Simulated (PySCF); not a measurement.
**Deuteron quadrupole couplings in `CCC[C@@H](F)[SiH2]O`**

Compound: C₄H₁₁FOSi.
Z-matrix (Å and degrees, GFN2-xTB geometry), rows numbered from 1:
```
C 
C   1  1.5233
C   2  1.5284  1  111.81
C   3  1.5219  2  112.68  1   179.94
F   4  1.4033  3  108.60  2    63.90
Si  4  1.9259  3  114.41  2  -177.34
O   6  1.6195  4  109.02  3   -65.18
H   1  1.0883  2  110.49  3   -59.70
H   1  1.0875  2  110.53  3  -179.71
H   1  1.0879  2  110.63  3    60.31
H   2  1.0920  1  109.66  3  -121.11
H   2  1.0931  1  109.44  3   120.97
H   3  1.0918  2  109.79  1    59.51
H   3  1.0924  2  109.45  1   -58.77
H   4  1.0949  3  109.74  2   -49.88
H   6  1.4617  4  107.28  3   173.95
H   6  1.4543  4  110.31  3    48.07
H   7  0.9553  6  121.16  4   -45.14
```

Level: PBE0/pcSseg-1 (PySCF, non-relativistic); Q(2H) = 0.00286 b; rigid geometry, the same for H and D, with no vibrational averaging.

Question: Rank these positions by the coupling χzz of a deuteron there, largest first.
A. H15 (methine hydrogen)
B. H13 (methylene hydrogen)
C. H18 (hydroxyl hydrogen)
D. H8 (methyl hydrogen)
E. H17 (Si–H hydrogen)

Answer: C (339 kHz), D (211 kHz), B (204 kHz), A (197 kHz), E (111 kHz).

What are Vzz, η and χzz (234.96 MHz × Q × Vzz) at all hydrogens?

```csv
atom,bonded to,bond length (Å),Vzz (au),η,χzz (kHz)
H8,C1,1.088,0.3138,0.02,211
H9,C1,1.088,0.3164,0.01,213
H10,C1,1.088,0.3146,0.02,211
H11,C2,1.092,0.3016,0.01,203
H12,C2,1.093,0.3025,0.03,203
H13,C3,1.092,0.3032,0.04,204
H14,C3,1.092,0.3015,0.03,203
H15,C4,1.095,0.2927,0.08,197
H16,Si6,1.462,0.1597,0.02,107
H17,Si6,1.454,0.1656,0.01,111
H18,O7,0.955,0.5042,0.06,339
```

Average by the element that carries the hydrogen.

on C: 205 kHz over 8 positions, mean bond length 1.091 Å; on Si: 109 kHz over 2 positions, mean bond length 1.458 Å; on O: 339 kHz over 1 position, mean bond length 0.955 Å.

One conformer (not necessarily the lowest) at the GFN2-xTB geometry, without solvent, vibrations or thermal averaging. GFN2-xTB bond lengths can be off by several hundredths of an ångström, more for odd bonds, and the gradients follow them. With a basis this small, the couplings can be 20 % off.

Time and hardware: the PBE0/pcSseg-1 NMR shielding run behind this (18 atoms in its input) needed 59 s of wall time on one thread of Arm Neoverse N1, with a peak memory of 0.82 GiB. The host was shared with other jobs.
